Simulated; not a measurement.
The first iterations of a band of CH6O2SSi (11 atoms, charge 0, multiplicity 1).

The calculation used an electronic-structure code, RKS B3LYP-D4/6-31G*.

* movable images: 7
* climbing image: yes
* spring: 5.0 eV/Å²
* optimiser: quadratic models (default)
* start path: through a guess of the saddle point
* force threshold: 0.05 eV/Å
* iteration limit: 60
* end points: relaxed

Initial state:

```xyz
11
Properties=species:S:1:pos:R:3
Si -0.354 0.126 0.248
S 0.908 1.495 1.362
C 0.636 -0.851 -0.990
H 1.133 -0.187 -1.705
O -1.529 0.892 -0.623
O -1.107 -0.779 1.419
H 1.629 1.924 0.304
H -0.030 -1.514 -1.553
H 1.402 -1.461 -0.502
H -2.134 1.448 -0.111
H -0.554 -1.093 2.149
```

Final state:

```xyz
11
Properties=species:S:1:pos:R:3
Si -0.837 -0.550 0.003
S 1.497 2.027 0.645
C 0.336 -1.361 -0.918
H 1.546 0.770 0.125
O -1.611 0.815 -0.467
O -1.241 -0.868 1.570
H 1.363 2.594 -0.573
H 0.540 -1.045 -1.936
H 0.737 -2.326 -0.626
H -1.575 1.533 0.185
H -0.754 -1.589 1.994
```

| iteration | highest image above the first end (eV) | largest band force component (eV/Å) |
| --- | --- | --- |
| 1 | 3.831 | 6.028 |
| 2 | 3.523 | 1.730 |
| 3 | 3.419 | 1.948 |
| 4 | 3.388 | 0.378 |
| 5 | 3.525 | 1.519 |
| 6 | 3.501 | 0.915 |
| 7 | 3.491 | 0.641 |

Question: Does the band converge within its limit, and where does its top end?

Answer: The run converged. It ended after 23 iterations with the highest image 3.433 eV above the first end. Neighbouring images differ by up to 1.5 eV, so the band resolves the path poorly. A vibrational analysis at the climbing image gives one clearly imaginary mode, 981i cm⁻¹: a first-order saddle point. The orbitals stay closed-shell, which can raise the energy where a bond breaks towards radicals; this wasn't checked here.

The run took 6.4 min on 2 threads of Intel(R) Xeon(R) Platinum 8488C (Sapphire Rapids), with other jobs on the host, peak memory 0.23 GiB.
